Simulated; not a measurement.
Input (SVWN5/def2-TZVPD):

Input:
```yaml
crystal:
  periodic: [false, false, false]
  atoms:
    - {symbol: Pb, position_ang: [0.00287726, 0.00331022, 0.46954697]}
    - {symbol: Cl, position_ang: [1.23637282, 1.42415907, -1.15015183]}
    - {symbol: Cl, position_ang: [-1.25025137, -1.44012601, -1.11472177]}
basis:
  gaussian:
    orbitals: def2-TZVPD
hamiltonian:
  xc: {name: SVWN5}
total_charge: 1
magnetization: {spin_polarized: true, initial_magnetization: 1}
```

End of the output:

```
integrals: 0.07 GiB planned
956 factors; their error is unknown
mean field: 0.59 GiB planned
mean field evaluation 1: about -30192.0086 eV, gradient 3.8e1 eV
mean field evaluation 2: about -30116.6877 eV, gradient 1.1e2 eV
mean field evaluation 4: about -30198.7174 eV, gradient 1.4e1 eV
mean field evaluation 8: about -30199.9129 eV, gradient 4.3e0 eV
mean field evaluation 16: about -30200.0637 eV, gradient 1.3e-5 eV
mean field evaluation 32: about -30199.9129 eV, gradient 1.6e-4 eV
mean field evaluation 64: about -30199.7709 eV, gradient 6.3e-1 eV
mean field evaluation 96: about -30199.8380 eV, gradient 3.8e0 eV
mean field -30200.06370435 eV, -1109.8318707965 hartree, gradient 5.5e-6 eV, S^2 0.751925; 15 other end points of the search recorded, 0 dependent functions left out
reference -30200.06376211 eV, -1109.8318729189 hartree; 28, 27 occupied and 120, 121 virtual orbitals, 956 factors
Total energy: -30200.06376211 eV, -1109.8318729189 hartree
```
